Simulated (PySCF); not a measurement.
**Telling isomers of C$_{6}$H$_{11}$N$_{3}$ apart by NMR**

Non-relativistic Hamiltonian, one conformer, isolated molecule, averaged over atoms made equivalent by symmetry, fast rotation or ring inversion. PBE0/pcSseg-1 with gauge-including orbitals; coordinates at the GFN2-xTB level; PySCF 2.14.0 with density-fitted response routines.

Shifts are taken against calculated references (same method and geometry level): 1H (σref 31.72), 13C (σref 186.93) against TMS. Where no couplings were computed, multiplicities follow the n + 1 count of equivalent neighbours, and m marks all less simple cases (inequivalent or close neighbours, rings, F or P nearby). Shifts are as computed. Against solution values, carbons near 30 ppm lie about +3 ppm off and those near 130 ppm about +5 ppm. Of 1211 compounds with measured shifts, 218 miss one by over three times the rms of a fit or turn the order of signals round; such compounds aren't used in these exercises.

(1) Tabulate the signals of `CC(C)c1cnnn1C`, `Cc1cnn(C(C)C)n1`, `Cc1cn(C(C)C)nn1`, `Cc1cnnn1C(C)C`, `CCn1nc(C)c(C)n1` and their relative energies.

(2) What is the quickest way to tell CC(C)c1cnnn1C from CCn1nc(C)c(C)n1?

(3) What is the quickest way to tell Cc1cnn(C(C)C)n1 from Cc1cnnn1C(C)C?

(4) What is the quickest way to tell Cc1cnn(C(C)C)n1 from CCn1nc(C)c(C)n1?

Answers

(1) 
```tsv
SMILES	carbon types	δC	δH	E rel. (kcal/mol)
CC(C)c1cnnn1C	1×C 2×CH 3×CH3	150.2, 134.0, 34.8, 28.1, 26.4	7.59 (s, 1H), 4.09 (s, 3H), 2.90 (sept, 1H), 1.32 (d, 6H)	13.1
Cc1cnn(C(C)C)n1	1×C 2×CH 3×CH3	146.2, 138.6, 57.4, 25.2, 12.8	7.54 (s, 1H), 4.69 (sept, 1H), 2.48 (s, 3H), 1.52 (d, 6H)	2.5
Cc1cn(C(C)C)nn1	1×C 2×CH 3×CH3	148.9, 122.5, 53.1, 26.4, 13.5	7.30 (s, 1H), 4.91 (sept, 1H), 2.56 (s, 3H), 1.47 (d, 6H)	8.8
Cc1cnnn1C(C)C	1×C 2×CH 3×CH3	136.1, 136.0, 50.6, 26.1, 10.6	7.45 (s, 1H), 4.20 (sept, 1H), 2.35 (s, 3H), 1.67 (d, 6H)	9.0
CCn1nc(C)c(C)n1	2×C 1×CH2 3×CH3	146.4, 51.0, 19.4, 12.6	4.32 (q, 2H), 2.39 (s, 6H), 1.37 (t, 3H)	0.0
```

Energies are electronic energies at PBE0/pcSseg-1 on these geometries, without zero-point or thermal terms, each for the one conformer computed, which needn't be the lowest.

(2) Count the carbon signals: 5 against 4. The first has an aromatic CH next to a ring nitrogen at 134.0 ppm, the second an sp3 CH2 bonded to N at 51.0 ppm. Their most deshielded carbons lie at 150.2 and 146.4 ppm. In the proton spectra the most deshielded non-exchanging signals are 7.59 (s, 1H) and 4.32 (q, 2H).

(3) Both give the same number of carbon signals, with the same numbers of each carbon type, so the positions decide. The first has a substituted aromatic carbon next to a ring nitrogen (C) at 146.2 ppm, the second a substituted aromatic carbon next to a ring nitrogen (C) at 136.1 ppm.

(4) Count the carbon signals: 5 against 4. The first has an aromatic CH next to a ring nitrogen at 138.6 ppm, the second an sp3 CH2 bonded to N at 51.0 ppm. Their most deshielded carbons lie at 146.2 and 146.4 ppm. In the proton spectra the most deshielded non-exchanging signals are 7.54 (s, 1H) and 4.32 (q, 2H).

Time and hardware: 5 timed runs behind this (PBE0/pcSseg-1 NMR shielding; inputs of 20 atoms) took 35 s to 1.7 min of wall time each (median 44 s), on one thread of AMD EPYC 7R43 or Arm Neoverse V1 (where recorded). Some hosts were shared, so the times are rough.
